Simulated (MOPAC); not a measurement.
Job for MOPAC: PM6 on AlFH4O (SMILES O.[F][AlH2]), a point of a bond scan (R = 2.618 Å).

```
PM6 1SCF PRECISE CHARGE=0 THREADS=1
AlFH4O

Al     0.47083495 1    -0.55047241 1    -0.03927833 1
H      0.85840598 1    -1.32911555 1     1.27528377 1
H      1.49779567 1    -0.31631005 1    -1.22497302 1
F     -1.15616724 1    -0.63433077 1    -0.47516949 1
O      0.23739721 1     1.36780961 1     0.53771094 1
H     -2.30971237 1     1.89199838 1     0.23379648 1
H      0.73524817 1     2.00611335 1     0.00999525 1
```

It printed:

```
*******************************************************************************
 **                                                                           **
 **                              MOPAC v23.2.5                                **
 **                                                                           **
 *******************************************************************************
 ** MOPAC's Digital Object Identifier: https://doi.org/10.5281/zenodo.6511958 **
 **                                                                           **
 ** Please cite the open-source release paper for use of this MOPAC version:  **
 ** J. E. Moussa and J. J. P. Stewart (2026)                                  **
 ** MOPAC: An open-source semiempirical molecular orbital program             **
 ** J. Open Source Softw., 11(119), 8025, https://doi.org/10.21105/joss.08025 **
 *******************************************************************************

                              PM6 CALCULATION RESULTS

 *******************************************************************************
 *  PM6        - The PM6 Hamiltonian to be used
 *
 *
 *
 *                 CHARGE ON SYSTEM = 0
 *
 *
 *
 *  PRECISE    - TIGHTER CRITERIA TO BE USED
 *  1SCF       - DO 1 SCF AND THEN STOP
 *  THREADS=1  - MULTI-THREADING NOT USED
 *  T=         - A TIME OF 172800.0 SECONDS REQUESTED
 *  DUMP=N     - RESTART FILE WRITTEN EVERY 7200.0 SECONDS REQUESTED
 *******************************************************************************
PM6 1SCF PRECISE CHARGE=0 THREADS=1
 AlFH4O

   ATOM   CHEMICAL          X               Y               Z
  NUMBER   SYMBOL      (ANGSTROMS)     (ANGSTROMS)     (ANGSTROMS)

     1      Al          0.47083495  *  -0.55047241  *  -0.03927833  *
     2       H          0.85840598  *  -1.32911555  *   1.27528377  *
     3       H          1.49779567  *  -0.31631005  *  -1.22497302  *
     4       F         -1.15616724  *  -0.63433077  *  -0.47516949  *
     5       O          0.23739721  *   1.36780961  *   0.53771094  *
     6       H         -2.30971237  *   1.89199838  *   0.23379648  *
     7       H          0.73524817  *   2.00611335  *   0.00999525  *



          CARTESIAN COORDINATES

    NO.       ATOM           X           Y           Z

     1        Al          0.4708     -0.5505     -0.0393
     2         H          0.8584     -1.3291      1.2753
     3         H          1.4978     -0.3163     -1.2250
     4         F         -1.1562     -0.6343     -0.4752
     5         O          0.2374      1.3678      0.5377
     6         H         -2.3097      1.8920      0.2338
     7         H          0.7352      2.0061      0.0100

 General Reference for PM6:
 "Optimization of Parameters for Semiempirical Methods V: Modification of NDDO Approximations
 and Application to 70 Elements", J. J. P. Stewart, J. Mol. Mod., 13, 1173-1213 (2007)
 URL: https://link.springer.com/article/10.1007/s00894-007-0233-4

           Empirical Formula: H4 O Al F  =     7 atoms



      MOLECULAR POINT GROUP   :   C1


      RHF CALCULATION, NO. OF DOUBLY OCCUPIED LEVELS = 10


 -------------------------------------------------------------------------------
 PM6 1SCF PRECISE CHARGE=0 THREADS=1
 AlFH4O



     1SCF WAS SPECIFIED, SO BFGS WAS NOT USED
     SCF FIELD WAS ACHIEVED


                              PM6 CALCULATION
                                                       MOPAC v23.2.5 Linux




          FINAL HEAT OF FORMATION =         41.49352 KCAL/MOL =     173.60887 KJ/MOL


          COSMO AREA              =        107.35 SQUARE ANGSTROMS
          COSMO VOLUME            =         91.23 CUBIC ANGSTROMS

          IONIZATION POTENTIAL    =          9.844852 EV
          HOMO LUMO ENERGIES (EV) =         -9.845 -4.585
          NO. OF FILLED LEVELS    =         10
          MOLECULAR WEIGHT        =         66.0109         POINT GROUP:  C1

          MOLECULAR DIMENSIONS (Angstroms)

            Atom       Atom       Distance
            H     6    H     3     4.63700
            H     7    H     2     3.32747
            H     7    F     4     2.18486


          SCF CALCULATIONS        =          1





   ATOM   CHEMICAL          X               Y               Z
  NUMBER   SYMBOL      (ANGSTROMS)     (ANGSTROMS)     (ANGSTROMS)

     1      Al          0.47083495  *  -0.55047241  *  -0.03927833  *
     2       H          0.85840598  *  -1.32911555  *   1.27528377  *
     3       H          1.49779567  *  -0.31631005  *  -1.22497302  *
     4       F         -1.15616724  *  -0.63433077  *  -0.47516949  *
     5       O          0.23739721  *   1.36780961  *   0.53771094  *
     6       H         -2.30971237  *   1.89199838  *   0.23379648  *
     7       H          0.73524817  *   2.00611335  *   0.00999525  *

                             CARTESIAN COORDINATES

   1   Al        0.470834950    -0.550472410    -0.039278330
   2    H        0.858405980    -1.329115550     1.275283770
   3    H        1.497795670    -0.316310050    -1.224973020
   4    F       -1.156167240    -0.634330770    -0.475169490
   5    O        0.237397210     1.367809610     0.537710940
   6    H       -2.309712370     1.891998380     0.233796480
   7    H        0.735248170     2.006113350     0.009995250


           Empirical Formula: H4 O Al F  =     7 atoms



      MOLECULAR POINT GROUP   :   C1


                  EIGENVALUES
 -36.92966 -26.80835 -15.40950 -14.28206 -13.43843 -13.27368 -12.43118 -11.12290
 -10.59771  -9.84485  -4.58504   3.62478   4.37654   6.19954   6.53213   7.20512
 109.05977 109.15716 109.47786 109.80803 109.82317


              NET ATOMIC CHARGES AND DIPOLE CONTRIBUTIONS

  ATOM NO.   TYPE          CHARGE      No. of ELECS.   s-Pop       p-Pop       d-Pop
    1         Al           0.426782        2.5732     0.98610     1.54565     0.04146
    2          H          -0.091257        1.0913     1.09126
    3          H          -0.118784        1.1188     1.11878
    4          F          -0.509477        7.5095     1.96951     5.53997
    5          O          -0.710845        6.7108     1.85796     4.85288
    6          H           0.710888        0.2891     0.28911
    7          H           0.292693        0.7073     0.70731
 DIPOLE           X         Y         Z       TOTAL
 POINT-CHG.    -5.100     5.797     0.199     7.724
 HYBRID        -0.430     0.402    -0.264     0.645
 SUM           -5.530     6.199    -0.066     8.307


          ATOMIC ORBITAL ELECTRON POPULATIONS

     Atom    s        px        py        pz      x^2-y^2     xz        z^2       yz        xy
    1 Al   0.98610   0.49485   0.36177   0.68904   0.01247   0.01003   0.00670   0.00647   0.00579
    2  H   1.09126
    3  H   1.11878
    4  F   1.96951   1.61278   1.97078   1.95641
    5  O   1.85796   1.60805   1.57141   1.67343
    6  H   0.28911
    7  H   0.70731

 **********************
 *                    *
 * JOB ENDED NORMALLY *
 *                    *
 **********************




 == MOPAC DONE ==
```

The run finished.

Cost: roughly 0.020 core-seconds.
